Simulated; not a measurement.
A geometry optimisation was started from the structure below. BH3(SMe2) (intended: bonds 3 B–H, 1 B–S, 6 C–H, 2 C–S), torsions set: B1-S6-C5-H8 = -60 deg, B1-S6-C7-H11 = 0 deg.

```xyz
13

B      1.3579     0.3444     1.0273
H      2.0014    -0.6053     1.3274
H      1.6794     0.8515     0.0005
H      1.1829     1.1029     1.9197
C     -0.1151    -1.3916    -0.8138
S     -0.4344    -0.4036     0.6788
C     -1.2615     1.0132    -0.1117
H      0.2455    -0.7428    -1.6070
H     -1.0242    -1.9064    -1.1102
H      0.6534    -2.1141    -0.5557
H     -0.5698     1.8480    -0.1724
H     -2.1054     1.2818     0.5158
H     -1.6101     0.7223    -1.0988
```
Charge 0, spin multiplicity 1.

**Question.** What does the optimisation end at, by PBE0/def2-TZVP, restricted?

**Answer.** After 9 energy evaluations the energy has fallen by 3.57 kcal/mol and the intended bonds are there. The end point (Cs): minimum. The set torsions now read -50, 49°.

Final geometry:
```xyz
13

B      1.2879     0.3449     1.0978
H      1.9327    -0.6185     1.4437
H      1.6976     0.9045     0.1042
H      0.9913     1.0797     2.0118
C     -0.0172    -1.3465    -0.8936
S     -0.4034    -0.4225     0.5894
C     -1.2964     0.9580    -0.1170
H      0.5426    -0.7121    -1.5815
H     -0.9328    -1.7177    -1.3540
H      0.6065    -2.1853    -0.5864
H     -0.6626     1.4668    -0.8440
H     -1.5229     1.6377     0.7038
H     -2.2232     0.6114    -0.5742
```

Bonds are judged by distance (1.2 times the sum of covalent radii, 1.32 for bridging hydrogen, 1.5 where pieces are held stiffly; atoms across a flat four-ring of two O, N, S or halogen bridges, and doubly bridged s-block atoms, are not joined).
